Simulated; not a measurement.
`C[CH2][Al]([OH])[Cl]`, relaxed with RKS PBE-D4/def2-SVP in the Gaussian-basis code of the program from a rough embedded geometry. The force threshold is 0.03 eV/Å; the program also tests the step.

Charge 0, multiplicity 1.

Start:

```xyz
11

C    -0.857   -0.916    0.872
C    -0.220    0.395    0.768
Al    1.014    0.486   -0.784
O     0.825    1.777   -2.085
Cl    2.749   -0.887   -0.907
H    -0.095   -1.778    0.970
H    -1.434   -1.164   -0.073
H    -1.520   -1.004    1.725
H     0.367    0.603    1.658
H    -0.993    1.190    0.632
H     0.165    1.297   -2.778
```

```csv
step,energy (eV),largest force (eV/Å),largest move (Å)
1,-23318.1698,3.168,0.000
2,-23318.6271,1.560,0.144
3,-23318.7551,0.440,0.143
4,-23318.7850,0.323,0.113
5,-23318.8159,1.166,0.193
6,-23318.9405,0.166,0.200
7,-23318.9666,0.272,0.160
8 (rejected),-23318.7548,2.272,0.188
9,-23318.9743,0.132,0.094
10,-23318.9771,0.106,0.054
11,-23318.9796,0.049,0.032
12,-23318.9800,0.041,0.026
13,-23318.9819,0.042,0.083
14 (rejected),-23318.9816,0.174,0.156
15,-23318.9836,0.035,0.076
16,-23318.9844,0.081,0.098
17,-23318.9853,0.116,0.070
18,-23318.9861,0.102,0.020
19,-23318.9872,0.056,0.075
20,-23318.9878,0.069,0.092
21,-23318.9881,0.092,0.060
22,-23318.9884,0.085,0.039
23,-23318.9887,0.078,0.077
24,-23318.9888,0.087,0.061
25,-23318.9889,0.073,0.013
26,-23318.9891,0.050,0.007
27,-23318.9892,0.007,0.033
28,-23318.9893,0.008,0.033
29,-23318.9893,0.011,0.050
```

End:

```xyz
11

C    -0.743   -1.048    1.116
C    -0.420    0.355    0.577
Al    0.745    0.436   -0.991
O     0.852    1.890   -1.894
Cl    1.903   -1.242   -1.600
H     0.176   -1.614    1.374
H    -1.293   -1.660    0.372
H    -1.371   -1.005    2.031
H     0.075    0.973    1.361
H    -1.348    0.915    0.323
H     1.425    2.000   -2.668
```

Hardware: 4 threads of a server CPU on a shared host. Wall time 58 s, peak host memory 0.16 GiB.
